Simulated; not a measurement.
Computed order of ionisation of argon. At each step one electron was removed from each of the four highest sub-shells of the ion before, moves of one valence electron (up to charge 6) and the configuration listed by NIST were tried, and the lowest configuration was kept. Calculated with a radial shooting solver on a logarithmic mesh with Libxc functionals: scalar-relativistic Kohn-Sham, r2SCAN, spin-polarised, spherical densities, finite nucleus; meta-GGA in the generalised Kohn-Sham scheme; Fermi nuclear charge, rms radius of each element as measured or else 0.836 A^(1/3) + 0.57 fm. Open shells are filled with parallel spins first.

[
 {"species": "Ar", "lowest configuration found": "[Ar]", "NIST configuration": "same", "margin to the next tried (eV)": "-", "IE (eV)": "16.156", "NIST IE (eV)": "15.760", "kind": "exp."},
 {"species": "Ar+", "lowest configuration found": "[Ne] 3s2 3p5", "NIST configuration": "same", "margin to the next tried (eV)": "15.186", "IE (eV)": "27.783", "NIST IE (eV)": "27.630", "kind": "exp."},
 {"species": "Ar2+", "lowest configuration found": "[Ne] 3s2 3p4", "NIST configuration": "same", "margin to the next tried (eV)": "15.674", "IE (eV)": "40.135", "NIST IE (eV)": "40.74", "kind": "semi-emp."},
 {"species": "Ar3+", "lowest configuration found": "[Ne] 3s2 3p3", "NIST configuration": "same", "margin to the next tried (eV)": "16.073", "IE (eV)": "59.849", "NIST IE (eV)": "59.6", "kind": "semi-emp."},
 {"species": "Ar4+", "lowest configuration found": "[Ne] 3s2 3p2", "NIST configuration": "same", "margin to the next tried (eV)": "8.860", "IE (eV)": "75.137", "NIST IE (eV)": "74.8", "kind": "semi-emp."},
 {"species": "Ar5+", "lowest configuration found": "[Ne] 3s2 3p1", "NIST configuration": "same", "margin to the next tried (eV)": "10.820", "IE (eV)": "90.789", "NIST IE (eV)": "91.29", "kind": "exp."},
 {"species": "Ar6+", "lowest configuration found": "[Ne] 3s2", "NIST configuration": "same", "margin to the next tried (eV)": "13.377", "IE (eV)": "123.25", "NIST IE (eV)": "124.4", "kind": "semi-emp."},
 {"species": "Ar7+", "lowest configuration found": "[Ne] 3s1", "NIST configuration": "same", "margin to the next tried (eV)": "249.17", "IE (eV)": "143.32", "NIST IE (eV)": "143.46", "kind": "semi-emp."},
 {"species": "Ar8+", "lowest configuration found": "[Ne]", "NIST configuration": "same", "margin to the next tried (eV)": "254.83", "IE (eV)": "425.81", "NIST IE (eV)": "422.6", "kind": "semi-emp."},
 {"species": "Ar9+", "lowest configuration found": "[He] 2s2 2p5", "NIST configuration": "same", "margin to the next tried (eV)": "65.831", "IE (eV)": "481.30", "NIST IE (eV)": "479.8", "kind": "semi-emp."},
 {"species": "Ar10+", "lowest configuration found": "[He] 2s2 2p4", "NIST configuration": "same", "margin to the next tried (eV)": "63.201", "IE (eV)": "536.82", "NIST IE (eV)": "540", "kind": "semi-emp."},
 {"species": "Ar11+", "lowest configuration found": "[He] 2s2 2p3", "NIST configuration": "same", "margin to the next tried (eV)": "60.256", "IE (eV)": "624.50", "NIST IE (eV)": "619.0", "kind": "semi-emp."},
 {"species": "Ar12+", "lowest configuration found": "[He] 2s2 2p2", "NIST configuration": "same", "margin to the next tried (eV)": "21.348", "IE (eV)": "688.69", "NIST IE (eV)": "685.5", "kind": "semi-emp."},
 {"species": "Ar13+", "lowest configuration found": "[He] 2s2 2p1", "NIST configuration": "same", "margin to the next tried (eV)": "23.254", "IE (eV)": "752.57", "NIST IE (eV)": "755.1", "kind": "semi-emp."}
]

Reference values: NIST Atomic Spectra Database (exp. = measured, semi-emp. = semi-empirical, theory = theoretical value adopted there). Open shells are spherical and high-spin; term and fine-structure splittings are not resolved.

Time and hardware: 15 timed runs behind this took 0.06 to 3.6 s of wall time each (median 0.1 s), on one thread (processor not recorded).
